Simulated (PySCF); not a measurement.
Spectrum to structure. Theory: PySCF 2.14.0, density-fitted response routines, TDDFT wB97X-D/def2-SVPD, vertical, gas phase, core orbitals frozen in the response. Geometries: GFN2-xTB, one conformer each.

```json
{"state": "S1", "E (eV)": "6.05", "λ (nm)": "205.1", "f": "0.0006"}
{"state": "S2", "E (eV)": "6.27", "λ (nm)": "197.7", "f": "0.012"}
{"state": "S3", "E (eV)": "6.40", "λ (nm)": "193.8", "f": "0.0011"}
{"state": "S4", "E (eV)": "6.50", "λ (nm)": "190.8", "f": "0.011"}
{"state": "S5", "E (eV)": "7.09", "λ (nm)": "174.8", "f": "0.0030"}
{"state": "S6", "E (eV)": "7.24", "λ (nm)": "171.2", "f": "0.0031"}
{"state": "S7", "E (eV)": "7.48", "λ (nm)": "165.8", "f": "0.033"}
{"state": "S8", "E (eV)": "7.55", "λ (nm)": "164.2", "f": "0.0032"}
```

Orbital energies (eV): HOMO-3 -10.32, HOMO-2 -10.23, HOMO-1 -9.78, HOMO -9.40, LUMO 1.41, LUMO+1 1.80, LUMO+2 2.15.

**Question.** Which structure fits? All have the formula C4H8FNSi2.
A. `N#C[C@@H]1C[SiH2][SiH2][C@@H]1F`
B. `[Si@@H]1(CCC[Si@H]1C#N)F`
C. `N#C[C@@H]1[SiH2][SiH2]C[C@H]1F`
D. `C#C[Si@@H]1C[C@H](F)[SiH2]N1`
E. `N#C[C@@H]1C[SiH2][SiH2][C@H]1F`

**Answer.** D. Its S1 lies at 6.05 eV; the nearest of the others has S1 at 5.65 eV. S1 is HOMO-1→LUMO (31%), HOMO-2→LUMO (30%). Löwdin shares by element: HOMO nitrogen 52%, silicon 12% or more, hydrogen 7% or more, carbon 6% or more (atoms not listed hold the other 24%); LUMO carbon 39% or more, silicon 29% (atoms not listed hold the other 32%). At the same level the other candidates give, for their lowest levels:
- `N#C[C@@H]1C[SiH2][SiH2][C@@H]1F`: 6.69 eV (f 0.011); 6.88 eV (f 0.098); 7.51 eV (f 0.005); 7.62 eV (f 0.012); 7.78 eV (f 0.203); T1 6.03 eV; HOMO -10.24, LUMO 1.03 eV
- `N#C[Si@@H]1CCC[Si@@H]1F`: 5.65 eV (f 0.021); 6.66 eV (f 0.054); 6.90 eV (f 0.015); 7.02 eV (f 0.030); 7.17 eV (f 0.121); T1 5.06 eV; HOMO -9.98, LUMO 0.31 eV
- `N#C[C@@H]1[SiH2][SiH2]C[C@H]1F`: 6.81 eV (f 0.016); 6.97 eV (f 0.100); 7.40 eV (f 0.015); 7.71 eV (f 0.066); 7.82 eV (f 0.114); T1 6.13 eV; HOMO -10.15, LUMO 1.11 eV
- `N#C[C@@H]1C[SiH2][SiH2][C@H]1F`: 6.56 eV (f 0.012); 6.96 eV (f 0.092); 7.54 eV (f 0.003); 7.66 eV (f 0.006); 7.73 eV (f 0.108); T1 5.99 eV; HOMO -10.08, LUMO 1.12 eV
Triplets come from the Tamm–Dancoff approximation.

Time and hardware: 5 timed runs behind this (TDDFT wB97X-D/def2-SVPD; inputs of 16 atoms) took 59 s to 2.1 min of wall time each (median 2.1 min), on one thread of Arm Neoverse V1 or Arm Neoverse V2 (where recorded). Some hosts were shared with other jobs.
